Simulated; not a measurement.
Reactions of CHAlClN, SMILES `N#[C][AlH][Cl]`.

Computed with an electronic-structure code on PBE0-D4/def2-TZVP structures; ΔE is electronic, products minus reactants. CBS: MP2 limit from def2 TZ/QZ plus the TZ coupled-cluster correction, frozen cores. This one scheme is used for every species. For Ga outer-core shells are correlated without core-valence functions, which leaves a few kJ/mol of doubt a bond. Scalar relativity is left out up to krypton. Each species was taken in one conformer, which may not be the lowest. Close contacts that the SMILES don't draw, and that count in the energies: Al···Cl 2.46 Å in `Cl[CH2][AlH][Cl]`; O···B 1.68 Å in `BCO`.

| reaction | MP2/CBS(def2) (kcal/mol) | CCSD(T)/CBS(def2) (kcal/mol) |
| --- | --- | --- |
| `N#[C][AlH][Cl]` + `N[SiH3]` → `[SiH3][NH][AlH][Cl]` + `C#N` | -10.5 | -10.3 |
| `N#[C][AlH][Cl]` + CH₃OH → `C[O][AlH][Cl]` + `C#N` | -18.4 | -18.0 |
| `N#[C][AlH][Cl]` + `[SiH3]N[SiH3]` → `[SiH3][N]([SiH3])[AlH][Cl]` + `C#N` | -11.1 | -10.6 |
| `N#[C][AlH][Cl]` + `CC(=O)Cl` → `N#[C][Al]([Cl])[Cl]` + acetaldehyde | -39.8 | -39.7 |
| `N#[C][AlH][Cl]` + `OC(F)(F)F` → `[OH][AlH][Cl]` + `N#CC(F)(F)F` | -9.5 | -8.2 |
| `N#[C][AlH][Cl]` + `FB(Cl)CCl` → `Cl[CH2][AlH][Cl]` + `N#CB(F)Cl` | 6.9 | 7.1 |
| `N#[C][AlH][Cl]` + `COB(O)O` → `N#[C][AlH][OH]` + `COB(O)Cl` | 13.6 | 14.5 |
| `N#[C][AlH][Cl]` + `[OH][GaH2]` → `N#C[O][GaH2]` + `[AlH2][Cl]` | 31.6 | 30.4 |
| `N#[C][AlH][Cl]` + dimethylamine → `C[N](C)[AlH][Cl]` + `C#N` | -8.4 | -7.8 |
| `N#[C][AlH][Cl]` + `BCO` → `BC[O][AlH][Cl]` + `C#N` | -17.2 | -17.6 |

Largest T1 diagnostic: 0.015, for `N#C[O][GaH2]`.

Wall times of runs on species here (3 to 12 atoms): PBE0-D4/def2-TZVP relaxation (27 runs), 1.3 to 67 s each on 2 to 4 threads, plus one NVIDIA H100 GPU for 2 of the runs; PBE0-D4/def2-TZVP vibrational analysis (25 runs), 2.9 s to 3.2 min each on 2 to 4 threads, plus one NVIDIA H100 GPU for one of the runs. They ran on various AMD EPYC, Arm Neoverse and Intel Xeon processors (where recorded). Some hosts and some GPUs were shared with other jobs. The program was a development build.
